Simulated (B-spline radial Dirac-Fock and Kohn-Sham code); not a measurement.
Magnetic form factor of the 6d shell of Ds⁵⁺

System: darmstadtium as Ds⁵⁺, configuration [Rn] 5f14 6d5 (predicted ground configuration).

Calculated with a radial B-spline solver, using configuration-average Dirac-Fock orbitals. ⟨j_K⟩ is the integral of the 6d radial density with the spherical Bessel function j_K(4πsr), s = sin θ/λ.

```
s (Å⁻¹)     ⟨j0⟩     ⟨j2⟩     ⟨j4⟩
      0   1.0000   0.0000   0.0000
   0.05   0.9482   0.0205   0.0002
    0.1   0.8067   0.0742   0.0023
   0.15   0.6115   0.1413   0.0099
    0.2   0.4057   0.1998   0.0256
   0.25   0.2253   0.2339   0.0487
    0.3   0.0904   0.2383   0.0752
   0.35   0.0055   0.2170   0.0998
    0.4  -0.0364   0.1790   0.1180
   0.45  -0.0472   0.1342   0.1272
    0.5  -0.0392   0.0907   0.1271
    0.6  -0.0045   0.0253   0.1051
    0.7   0.0225  -0.0053   0.0700
    0.8   0.0314  -0.0105   0.0371
    0.9   0.0274  -0.0037   0.0139
      1   0.0178   0.0056   0.0012
    1.1   0.0081   0.0126  -0.0033
    1.2   0.0011   0.0158  -0.0026
    1.4  -0.0037   0.0135   0.0041
    1.6  -0.0009   0.0066   0.0091
```

Radial moments of the shell: ⟨r²⟩ = 2.880, ⟨r⁴⟩ = 12.41, ⟨r⁶⟩ = 75.67 in powers of bohr.
